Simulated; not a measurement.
Relaxation of methyldiphenylsulfonium nonaflate, `C[S+](c1ccccc1)c1ccccc1.O=S(=O)([O-])C(F)(F)C(F)(F)C(F)(F)C(F)(F)F` with RKS r2SCAN-D4/def2-SVP.

```sh
$ dft run in.yaml --threads 2 --pin off --events-out ev --progress --plain --max-ram 22528MiB --backend cuda --devices 0, --max-vram 18GiB
```

```yaml
crystal:
  periodic: [false, false, false]
  atoms:
    - {symbol: C, position_ang: [-0.962000, -1.658020, 1.747060]}
    - {symbol: S, position_ang: [-0.221350, -0.285920, 0.837250]}
    - {symbol: C, position_ang: [-1.632530, 0.838080, 1.065650]}
    - {symbol: C, position_ang: [-2.001620, 1.366350, 2.292340]}
    - {symbol: C, position_ang: [-3.111360, 2.190550, 2.370670]}
    - {symbol: C, position_ang: [-3.844420, 2.481960, 1.231150]}
    - {symbol: C, position_ang: [-3.468840, 1.952400, 0.007120]}
    - {symbol: C, position_ang: [-2.358420, 1.128400, -0.078820]}
    - {symbol: C, position_ang: [0.876530, 0.448490, 2.058170]}
    - {symbol: C, position_ang: [1.179200, 1.793060, 1.895400]}
    - {symbol: C, position_ang: [2.069280, 2.403200, 2.761080]}
    - {symbol: C, position_ang: [2.667990, 1.666450, 3.770210]}
    - {symbol: C, position_ang: [2.382200, 0.318690, 3.906480]}
    - {symbol: C, position_ang: [1.486640, -0.299590, 3.048450]}
    - {symbol: H, position_ang: [-1.277130, -1.324820, 2.730290]}
    - {symbol: H, position_ang: [-0.223410, -2.449080, 1.790700]}
    - {symbol: H, position_ang: [-1.803450, -1.987870, 1.146510]}
    - {symbol: H, position_ang: [-1.423800, 1.148990, 3.178510]}
    - {symbol: H, position_ang: [-3.400440, 2.605870, 3.324230]}
    - {symbol: H, position_ang: [-4.710130, 3.123340, 1.298570]}
    - {symbol: H, position_ang: [-4.036770, 2.182830, -0.880980]}
    - {symbol: H, position_ang: [-2.045930, 0.700430, -1.019020]}
    - {symbol: H, position_ang: [0.719490, 2.352020, 1.094870]}
    - {symbol: H, position_ang: [2.302810, 3.449560, 2.638690]}
    - {symbol: H, position_ang: [3.370080, 2.139310, 4.439320]}
    - {symbol: H, position_ang: [2.864640, -0.260970, 4.678300]}
    - {symbol: H, position_ang: [1.292100, -1.354360, 3.136860]}
    - {symbol: O, position_ang: [1.565420, -3.550180, -1.299680]}
    - {symbol: S, position_ang: [1.056250, -2.289110, -0.882110]}
    - {symbol: O, position_ang: [-0.354360, -2.036150, -1.072080]}
    - {symbol: O, position_ang: [1.524140, -1.799330, 0.412690]}
    - {symbol: C, position_ang: [1.849840, -1.014240, -2.049100]}
    - {symbol: F, position_ang: [1.316870, 0.194570, -1.730890]}
    - {symbol: F, position_ang: [3.165000, -0.928770, -1.773270]}
    - {symbol: C, position_ang: [1.662120, -1.290880, -3.539570]}
    - {symbol: F, position_ang: [2.300190, -2.423270, -3.873620]}
    - {symbol: F, position_ang: [2.230630, -0.309660, -4.293310]}
    - {symbol: C, position_ang: [0.174200, -1.428310, -3.964860]}
    - {symbol: F, position_ang: [-0.279810, -2.652290, -3.670670]}
    - {symbol: F, position_ang: [-0.605880, -0.528490, -3.335110]}
    - {symbol: C, position_ang: [-0.019140, -1.205940, -5.498880]}
    - {symbol: F, position_ang: [-1.232830, -1.603190, -5.868960]}
    - {symbol: F, position_ang: [0.091900, 0.081680, -5.813750]}
    - {symbol: F, position_ang: [0.866080, -1.885810, -6.215910]}
basis:
  gaussian: {orbitals: def2-SVP, fitting: {mean_field: def2-universal-jkfit}}
hamiltonian: {xc: r2scan, dispersion: d4}
scf: {lower_state_search: "off"}
output: {orbitals: {seedname: orbitals}}
relax: {f_tol: 0.03, max_steps: 70}
```

It took 2.4 min on 2 threads of AMD EPYC 7R13 on a shared host and a share (18 GiB) of an NVIDIA H100 80GB HBM3, peak host memory 1.1 GiB.

Positions (Å) and forces (eV/Å) at steps 1, 2, 3, 4, 5, 6 of 29:

```xyz
44
step=1 energy=-70033.4801 eV
C    -0.962   -1.658    1.747    0.203   -0.068   -0.180
S    -0.221   -0.286    0.837   -0.604    0.971    0.825
C    -1.633    0.838    1.066    0.262   -0.118   -0.082
C    -2.002    1.366    2.292    0.031   -0.007    0.247
C    -3.111    2.191    2.371    0.031   -0.001    0.145
C    -3.844    2.482    1.231   -0.137    0.078   -0.076
C    -3.469    1.952    0.007   -0.103    0.052   -0.051
C    -2.358    1.128   -0.079    0.190   -0.175   -0.200
C     0.877    0.448    2.058   -0.198   -0.092   -0.290
C     1.179    1.793    1.895   -0.078    0.056   -0.218
C     2.069    2.403    2.761    0.004    0.074   -0.054
C     2.668    1.666    3.770    0.109    0.046    0.102
C     2.382    0.319    3.906    0.038   -0.038    0.100
C     1.487   -0.300    3.048   -0.066   -0.240   -0.029
H    -1.277   -1.325    2.730   -0.123    0.189    0.387
H    -0.223   -2.449    1.791    0.300   -0.306    0.037
H    -1.803   -1.988    1.147   -0.316   -0.070   -0.279
H    -1.424    1.149    3.179    0.263   -0.090    0.434
H    -3.400    2.606    3.324   -0.142    0.200    0.460
H    -4.710    3.123    1.299   -0.411    0.319    0.025
H    -4.037    2.183   -0.881   -0.267    0.096   -0.445
H    -2.046    0.700   -1.019    0.136   -0.198   -0.549
H     0.719    2.352    1.095   -0.218    0.344   -0.373
H     2.303    3.450    2.639    0.100    0.509   -0.073
H     3.370    2.139    4.439    0.338    0.233    0.340
H     2.865   -0.261    4.678    0.220   -0.299    0.371
H     1.292   -1.354    3.137   -0.080   -0.551    0.070
O     1.565   -3.550   -1.300    0.956   -2.315   -0.627
S     1.056   -2.289   -0.882    0.989    1.012   -1.837
O    -0.354   -2.036   -1.072   -2.522    0.032   -0.291
O     1.524   -1.799    0.413    1.246    0.412    2.111
C     1.850   -1.014   -2.049    0.145    0.063    0.946
F     1.317    0.195   -1.731   -0.099    0.129   -0.271
F     3.165   -0.929   -1.773    0.083   -0.245   -0.270
C     1.662   -1.291   -3.540    0.027   -0.190   -0.470
F     2.300   -2.423   -3.874   -0.082   -0.191    0.212
F     2.231   -0.310   -4.293   -0.195    0.287    0.433
C     0.174   -1.428   -3.965   -0.295   -0.055   -0.460
F    -0.280   -2.652   -3.671    0.214   -0.142   -0.238
F    -0.606   -0.528   -3.335    0.070    0.284   -0.197
C    -0.019   -1.206   -5.499   -0.081    0.188   -0.180
F    -1.233   -1.603   -5.869   -0.320   -0.184    0.229
F     0.092    0.082   -5.814    0.048    0.288    0.174
F     0.866   -1.886   -6.216    0.335   -0.290    0.092
44
step=2 energy=-70033.9234 eV
C    -0.940   -1.670    1.776    0.027    0.064    0.085
S    -0.244   -0.223    0.939   -0.238    0.168    0.009
C    -1.672    0.890    1.133    0.106   -0.090    0.016
C    -2.082    1.417    2.359    0.079   -0.003    0.110
C    -3.207    2.236    2.402   -0.002    0.002    0.018
C    -3.918    2.516    1.233   -0.022    0.000   -0.043
C    -3.505    1.977    0.013   -0.019    0.031    0.025
C    -2.374    1.162   -0.043    0.136   -0.098   -0.100
C     0.892    0.494    2.135   -0.070   -0.086   -0.115
C     1.214    1.842    1.961   -0.126    0.057   -0.082
C     2.127    2.440    2.824   -0.005    0.001    0.015
C     2.726    1.689    3.837    0.026    0.004    0.024
C     2.426    0.335    3.973    0.043    0.011    0.002
C     1.516   -0.278    3.112   -0.097   -0.125    0.010
H    -1.286   -1.380    2.775   -0.044    0.038    0.089
H    -0.168   -2.443    1.799    0.117   -0.003   -0.069
H    -1.767   -1.997    1.137   -0.023    0.002   -0.103
H    -1.518    1.209    3.269    0.066   -0.030    0.102
H    -3.528    2.658    3.355   -0.043    0.048    0.096
H    -4.796    3.161    1.273   -0.101    0.065    0.000
H    -4.060    2.196   -0.899   -0.048    0.016   -0.105
H    -2.028    0.734   -0.987    0.024   -0.048   -0.117
H     0.736    2.421    1.170   -0.027    0.090   -0.082
H     2.368    3.496    2.705    0.039    0.123   -0.027
H     3.436    2.160    4.516    0.095    0.055    0.078
H     2.910   -0.258    4.749    0.057   -0.079    0.084
H     1.310   -1.342    3.199   -0.016   -0.131    0.015
O     1.649   -3.638   -1.348    0.565   -1.141   -0.399
S     1.095   -2.376   -0.929    0.260    0.902   -0.609
O    -0.348   -2.182   -1.087   -1.255    0.116   -0.167
O     1.571   -1.860    0.375    0.633    0.275    1.126
C     1.837   -1.078   -2.094   -0.061    0.005    0.427
F     1.304    0.136   -1.791   -0.058   -0.044   -0.035
F     3.161   -0.998   -1.861   -0.020   -0.134   -0.156
C     1.638   -1.332   -3.596    0.034   -0.106   -0.339
F     2.286   -2.457   -3.936   -0.062   -0.057    0.024
F     2.211   -0.310   -4.290   -0.094    0.120    0.200
C     0.163   -1.454   -4.081   -0.036   -0.076   -0.109
F    -0.288   -2.687   -3.820    0.061   -0.059   -0.047
F    -0.625   -0.550   -3.466    0.007    0.120    0.023
C    -0.007   -1.215   -5.609    0.089    0.078    0.137
F    -1.222   -1.619   -5.976   -0.099   -0.033    0.011
F     0.110    0.079   -5.902    0.005    0.028    0.003
F     0.897   -1.901   -6.303    0.097   -0.077   -0.025
44
step=3 energy=-70033.9953 eV
C    -0.908   -1.668    1.762   -0.124    0.011    0.085
S    -0.248   -0.196    0.935   -0.090    0.005    0.177
C    -1.680    0.903    1.130    0.058   -0.027   -0.042
C    -2.099    1.433    2.357   -0.007   -0.020    0.012
C    -3.237    2.244    2.385    0.008   -0.013   -0.041
C    -3.939    2.515    1.202    0.029   -0.018   -0.018
C    -3.506    1.979   -0.017   -0.015    0.006    0.031
C    -2.366    1.168   -0.062   -0.001   -0.013    0.004
C     0.888    0.505    2.135   -0.027    0.043    0.040
C     1.208    1.860    1.976    0.035   -0.012   -0.003
C     2.141    2.441    2.836    0.013   -0.023    0.009
C     2.753    1.671    3.834   -0.007   -0.007   -0.017
C     2.443    0.313    3.961   -0.021    0.021   -0.013
C     1.510   -0.286    3.105    0.033    0.003   -0.025
H    -1.285   -1.396    2.760    0.045   -0.006   -0.087
H    -0.094   -2.406    1.781   -0.079    0.095   -0.034
H    -1.707   -2.019    1.093    0.098    0.007    0.062
H    -1.541    1.226    3.278   -0.022    0.011   -0.072
H    -3.576    2.667    3.338    0.015   -0.020   -0.067
H    -4.829    3.153    1.232    0.054   -0.039   -0.005
H    -4.055    2.193   -0.940    0.032   -0.008    0.052
H    -2.009    0.735   -1.005   -0.022    0.035    0.070
H     0.732    2.455    1.188    0.029   -0.031    0.060
H     2.399    3.498    2.717   -0.022   -0.051    0.022
H     3.483    2.130    4.509   -0.037   -0.029   -0.048
H     2.936   -0.296    4.726   -0.028    0.032   -0.045
H     1.301   -1.356    3.181    0.018    0.086   -0.001
O     1.671   -3.653   -1.342    0.119   -0.256   -0.124
S     1.111   -2.387   -0.892    0.119    0.324   -0.162
O    -0.356   -2.205   -1.007   -0.295   -0.004   -0.207
O     1.630   -1.873    0.416    0.176    0.057    0.242
C     1.813   -1.091   -2.066   -0.034   -0.003    0.130
F     1.286    0.124   -1.759    0.017   -0.074    0.005
F     3.145   -1.022   -1.874   -0.076   -0.040   -0.021
C     1.604   -1.330   -3.576    0.001   -0.056   -0.146
F     2.260   -2.445   -3.933   -0.029    0.077   -0.020
F     2.168   -0.275   -4.229   -0.058   -0.041    0.086
C     0.138   -1.452   -4.079    0.123   -0.055    0.001
F    -0.307   -2.691   -3.834   -0.016    0.029    0.052
F    -0.654   -0.548   -3.466   -0.018    0.005    0.053
C    -0.011   -1.204   -5.604    0.041    0.024    0.114
F    -1.225   -1.610   -5.978   -0.008    0.017   -0.066
F     0.109    0.092   -5.889   -0.006   -0.071   -0.029
F     0.903   -1.893   -6.286   -0.022    0.027   -0.013
44
step=4 energy=-70034.0088 eV
C    -0.930   -1.655    1.810    0.039    0.013   -0.032
S    -0.256   -0.203    0.964   -0.053   -0.011    0.034
C    -1.680    0.902    1.135    0.039   -0.023   -0.052
C    -2.107    1.437    2.356   -0.025    0.022   -0.001
C    -3.245    2.246    2.371    0.006   -0.004   -0.011
C    -3.939    2.508    1.181    0.009   -0.010   -0.004
C    -3.499    1.966   -0.030    0.001    0.001    0.003
C    -2.358    1.156   -0.063   -0.005    0.020    0.012
C     0.882    0.506    2.156    0.022    0.014   -0.009
C     1.204    1.860    1.991    0.001   -0.002    0.034
C     2.146    2.438    2.844   -0.003   -0.010    0.002
C     2.768    1.667    3.833    0.002    0.000   -0.011
C     2.457    0.310    3.962    0.003   -0.005   -0.010
C     1.516   -0.286    3.116    0.022    0.019   -0.004
H    -1.311   -1.365    2.801    0.031   -0.026   -0.063
H    -0.113   -2.386    1.839   -0.040   -0.001   -0.014
H    -1.719   -2.017    1.139    0.040   -0.005    0.026
H    -1.552    1.238    3.279   -0.019    0.005   -0.041
H    -3.592    2.675    3.316    0.008   -0.012   -0.042
H    -4.830    3.144    1.202    0.037   -0.023   -0.003
H    -4.040    2.175   -0.958    0.018   -0.011    0.034
H    -1.992    0.719   -1.001   -0.011    0.011    0.043
H     0.720    2.457    1.211    0.019   -0.023    0.035
H     2.399    3.497    2.728   -0.005   -0.041    0.003
H     3.510    2.123    4.497   -0.036   -0.018   -0.029
H     2.959   -0.301    4.719   -0.020    0.024   -0.032
H     1.306   -1.355    3.192    0.011    0.045    0.005
O     1.686   -3.656   -1.388   -0.016    0.023   -0.002
S     1.116   -2.393   -0.922   -0.049    0.139    0.105
O    -0.356   -2.212   -1.051    0.027   -0.006   -0.014
O     1.629   -1.894    0.402   -0.012   -0.040   -0.002
C     1.815   -1.092   -2.077   -0.018   -0.054    0.075
F     1.288    0.119   -1.758    0.035   -0.042    0.008
F     3.148   -1.029   -1.890   -0.031    0.007    0.005
C     1.603   -1.324   -3.588   -0.003   -0.004   -0.027
F     2.265   -2.429   -3.959   -0.007    0.090   -0.018
F     2.154   -0.254   -4.226   -0.029   -0.045    0.016
C     0.137   -1.450   -4.079    0.079   -0.052    0.014
F    -0.304   -2.691   -3.832   -0.012    0.042   -0.009
F    -0.653   -0.548   -3.459   -0.008   -0.003   -0.005
C    -0.013   -1.201   -5.602   -0.020    0.006    0.025
F    -1.227   -1.606   -5.981   -0.002    0.007   -0.036
F     0.107    0.095   -5.889   -0.005   -0.035   -0.009
F     0.901   -1.888   -6.286   -0.019    0.018   -0.001
44
step=5 energy=-70033.8494 eV rejected
C    -0.908   -1.683    1.840   -0.130    0.207    0.060
S    -0.241   -0.220    1.014    0.086    0.140   -0.642
C    -1.644    0.913    1.068   -0.328   -0.254    0.583
C    -2.117    1.417    2.288    0.355    0.136    0.165
C    -3.240    2.234    2.306   -0.081   -0.016    0.169
C    -3.926    2.488    1.121   -0.234    0.188   -0.010
C    -3.484    1.944   -0.082   -0.043    0.115   -0.322
C    -2.330    1.161   -0.127    0.424   -0.332   -0.050
C     0.889    0.509    2.191   -0.220   -0.045    0.129
C     1.193    1.862    2.049   -0.074    0.147   -0.672
C     2.171    2.434    2.850   -0.080    0.256    0.153
C     2.800    1.669    3.827    0.289    0.114    0.237
C     2.490    0.320    3.967    0.152   -0.096    0.108
C     1.545   -0.272    3.135   -0.172   -0.400    0.148
H    -1.291   -1.403    2.827   -0.043   -0.026    0.108
H    -0.095   -2.415    1.863    0.061    0.016   -0.014
H    -1.695   -2.041    1.165   -0.009    0.000   -0.032
H    -1.578    1.222    3.220    0.037   -0.069   -0.015
H    -3.592    2.664    3.247    0.012   -0.026    0.027
H    -4.815    3.123    1.145   -0.039   -0.005   -0.072
H    -4.033    2.149   -1.004    0.003   -0.026   -0.052
H    -1.957    0.722   -1.059   -0.052    0.049    0.001
H     0.704    2.455    1.272   -0.049    0.037    0.028
H     2.423    3.489    2.724    0.002    0.029   -0.005
H     3.541    2.130    4.484    0.077    0.000    0.002
H     2.999   -0.290    4.717   -0.005   -0.003    0.039
H     1.318   -1.332    3.249    0.044   -0.067   -0.080
O     1.594   -3.601   -1.493   -0.101   -0.753    0.217
S     1.042   -2.388   -0.903    0.465    0.207   -0.510
O    -0.421   -2.157   -1.012   -0.080   -0.064    0.091
O     1.606   -1.958    0.415   -0.034   -0.159    0.227
C     1.796   -1.142   -2.031    0.330    1.274   -0.645
F     1.318    0.094   -1.721   -0.181    0.233    0.226
F     3.138   -1.089   -1.862   -0.195   -0.298    0.175
C     1.598   -1.283   -3.570   -0.268   -0.045    0.215
F     2.310   -2.318   -4.006    0.208   -0.375   -0.154
F     2.065   -0.163   -4.178    0.236    0.169    0.296
C     0.149   -1.447   -4.047   -1.071    0.241   -0.328
F    -0.268   -2.683   -3.775   -0.090   -0.214   -0.026
F    -0.682   -0.545   -3.444    0.375   -0.211    0.056
C    -0.051   -1.197   -5.574    0.351   -0.066   -0.076
F    -1.259   -1.603   -5.981    0.198   -0.006    0.348
F     0.066    0.100   -5.854   -0.084    0.045   -0.018
F     0.875   -1.869   -6.262   -0.040   -0.047   -0.085
44
step=6 energy=-70034.0173 eV
C    -0.918   -1.663    1.804    0.007    0.030    0.012
S    -0.247   -0.206    0.968   -0.021   -0.014   -0.033
C    -1.670    0.896    1.117    0.015   -0.011    0.023
C    -2.107    1.434    2.333   -0.009    0.013    0.015
C    -3.245    2.241    2.339    0.002    0.006    0.003
C    -3.931    2.498    1.146   -0.012    0.010    0.001
C    -3.483    1.953   -0.060   -0.005   -0.005   -0.028
C    -2.341    1.146   -0.085    0.021   -0.012    0.003
C     0.886    0.507    2.161    0.006   -0.011   -0.007
C     1.204    1.862    2.002   -0.037    0.020   -0.005
C     2.150    2.439    2.849    0.006    0.007    0.001
C     2.783    1.665    3.827    0.015    0.015    0.015
C     2.476    0.308    3.953    0.012   -0.012    0.002
C     1.531   -0.286    3.111   -0.004   -0.015    0.010
H    -1.299   -1.382    2.795    0.001   -0.009   -0.003
H    -0.102   -2.394    1.827   -0.004   -0.004    0.005
H    -1.705   -2.025    1.131    0.002    0.004    0.000
H    -1.559    1.238    3.260   -0.001   -0.003   -0.012
H    -3.598    2.673    3.280    0.001   -0.004   -0.009
H    -4.823    3.132    1.160    0.006   -0.006   -0.008
H    -4.021    2.158   -0.990    0.008   -0.003    0.002
H    -1.970    0.706   -1.017   -0.003    0.001    0.009
H     0.710    2.462    1.232    0.008   -0.005    0.006
H     2.398    3.498    2.736    0.001   -0.008   -0.001
H     3.527    2.120    4.487   -0.006   -0.003   -0.006
H     2.983   -0.304    4.704    0.000    0.004   -0.010
H     1.325   -1.354    3.188    0.000   -0.001   -0.005
O     1.656   -3.650   -1.401   -0.057    0.028    0.055
S     1.095   -2.392   -0.907    0.010    0.019    0.032
O    -0.377   -2.198   -1.034    0.070   -0.024    0.004
O     1.617   -1.919    0.422   -0.012   -0.062   -0.078
C     1.802   -1.094   -2.049    0.017    0.057    0.001
F     1.284    0.118   -1.722    0.012   -0.007   -0.006
F     3.135   -1.039   -1.864   -0.026   -0.010    0.009
C     1.589   -1.306   -3.566   -0.009    0.011    0.008
F     2.266   -2.394   -3.958    0.017    0.015   -0.008
F     2.124   -0.220   -4.188    0.000    0.005    0.013
C     0.127   -1.443   -4.059   -0.053   -0.008    0.006
F    -0.309   -2.684   -3.811   -0.009    0.002   -0.013
F    -0.669   -0.544   -3.438    0.024   -0.009   -0.009
C    -0.028   -1.191   -5.582    0.010   -0.006   -0.026
F    -1.241   -1.598   -5.965    0.014   -0.002    0.026
F     0.088    0.104   -5.868   -0.005   -0.002    0.005
F     0.888   -1.874   -6.268   -0.011    0.006    0.003
```

Single mean-field runs in def2-SVP are fitted with def2-universal-jkfit.
